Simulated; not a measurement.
C$_{2}$H$_{7}$OSi, charge -1, singlet, at a GFN2-xTB geometry (a state made from the parent by changing its charge) (a gas-phase anion, which may not be bound at this level). Base run: HF/3-21G.

Here is a job for the program.
Input:
```yaml
crystal:
  periodic: [false, false, false]
  atoms:
    - {symbol: C, position_ang: [-1.36098681, -1.08038058, -0.11998823]}
    - {symbol: Si, position_ang: [-0.04122075, 0.31730496, -0.21530201]}
    - {symbol: C, position_ang: [1.61379526, -0.65273001, -0.05926929]}
    - {symbol: O, position_ang: [-0.22950357, 1.48807850, 0.76327942]}
    - {symbol: H, position_ang: [-1.20209821, -1.87808301, -0.84468734]}
    - {symbol: H, position_ang: [-1.38046650, -1.53667925, 0.86893250]}
    - {symbol: H, position_ang: [-2.35273664, -0.66784443, -0.30067988]}
    - {symbol: H, position_ang: [-0.06055976, 0.66044303, -1.68459379]}
    - {symbol: H, position_ang: [1.72141879, -1.09075650, 0.93224576]}
    - {symbol: H, position_ang: [2.45565190, 0.02340287, -0.20253480]}
    - {symbol: H, position_ang: [1.71505877, -1.45871655, -0.78514461]}
basis:
  gaussian:
    orbitals: 3-21G.json
hamiltonian:
  xc: hf
total_charge: -1
```
The basis file holds 3-21G in the JSON format of the Basis Set Exchange.

The bond that is stretched is that between atoms 9 and 3. A test that says stable can miss a lower solution.

Each row names what was changed in the base input (with any setting that the change needs).

| change | ΔE vs base (kcal/mol) | <S^2> | stability test says |
|---|---|---|---|
| base | 0.000 | 0.000 | minimum (restricted orbitals) |
| spin_polarized = on; lower_state_search = off | 0.000 | 0.000 | undecided (no full test) |
| spin_polarized = on; lower_state_search = standard | 0.000 | 0.000 | minimum |
| bond × 1.25 | 18.27 | 0.000 | minimum (restricted orbitals) |
| spin_polarized = on; lower_state_search = off; bond × 1.25 | 18.27 | 0.000 | undecided (no full test) |
| spin_polarized = on; lower_state_search = standard; bond × 1.25 | 18.27 | 0.000 | minimum |
| bond × 1.5 | 49.33 | 0.000 | minimum (restricted orbitals) |
| spin_polarized = on; lower_state_search = off; bond × 1.5 | 49.33 | 0.000 | undecided (no full test) |
| spin_polarized = on; lower_state_search = standard; bond × 1.5 | 49.33 | 0.000 | minimum |
| bond × 1.8 | 85.7 | 0.000 | minimum (restricted orbitals) |
| spin_polarized = on; lower_state_search = off; bond × 1.8 | 85.7 | 0.000 | undecided (no full test) |
| spin_polarized = on; lower_state_search = standard; bond × 1.8 | 74.6 | 0.587 | minimum |
| bond × 2.2 | 124.8 | 0.000 | minimum (restricted orbitals) |
| spin_polarized = on; lower_state_search = off; bond × 2.2 | 124.8 | 0.000 | undecided (no full test) |
| spin_polarized = on; lower_state_search = standard; bond × 2.2 | 85.5 | 0.885 | minimum |
| bond × 3.0 | 175.4 | 0.000 | minimum (restricted orbitals) |
| spin_polarized = on; lower_state_search = off; bond × 3.0 | 175.4 | 0.000 | undecided (no full test) |
| spin_polarized = on; lower_state_search = standard; bond × 3.0 | 89.4 | 0.999 | minimum |

A gas-phase anion may not be bound at this level; its values then depend on the basis.

Where a bond breaks into two radicals, a solution with restricted orbitals usually stops being the lowest and lies too high; an unrestricted one lies lower at the price of spin contamination, which <S^2> shows.
